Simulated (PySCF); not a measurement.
**Molecular orbitals of EsH**

PBE0 at R = 2.078 Å; Es cc-pVDZ-X2C, H cc-pVDZ-DK; spin-free X2C with a Gaussian nucleus (PySCF 2.14). State: quintet, about 11.0 electrons in the 5f shell (Mulliken), real f orbitals that mix terms. Only the outer orbitals are listed, counted within each symmetry.

```
spin  orbital  occ.  ε (eV)  on Es (%)            main shells (%)
   α      18σ     1   -4.08         89  60 Es s, 15 Es d, 14 Es p
   α      11π     0   -0.75        100           88 Es p, 12 Es d
   α      11π     0   -0.75        100           88 Es p, 12 Es d
   α      19σ     0   -0.46         99           56 Es p, 42 Es d
   β       2φ     1   -5.76        100                   100 Es f
   β      17σ     1   -5.62         84   55 Es f, 23 Es s, 16 H s
   β       5δ     1   -5.45        100                   100 Es f
   β       5δ     1   -5.45        100                   100 Es f
   β      18σ     0   -1.91         88   56 Es s, 19 Es p, 12 H s
   β      10π     0   -0.03        100                    97 Es p
   β      10π     0   -0.03        100                    97 Es p
```

Q: Which are the highest filled and the lowest empty level, where do they sit, and how wide is the gap?

A: Highest filled α 18σ at -4.08 eV (in %: 60 Es s, 15 Es d, 14 Es p); lowest empty β 18σ at -1.91 eV (in %: 56 Es s, 19 Es p, 12 H s); the gap at PBE0 is 2.17 eV.

The bond order (Mayer) is 0.92 and the ⟨S²⟩ is 6.004. The charge on Es (Mulliken, basis-dependent) is 0.19, the charge on Es (Löwdin, basis-dependent) is 0.18 and the dipole moment (positive dipole means Es(−)H(+)) is -2.96 D. The polarisability along the bond is 107.1 bohr³ and the polarisability across the bond is 132.4 bohr³.

These are scalar-relativistic numbers at best; spin–orbit coupling would shift them, the dissociation energy most. With d or f electrons several states lie close, and the lowest PBE0 determinant need not be the measured ground state.
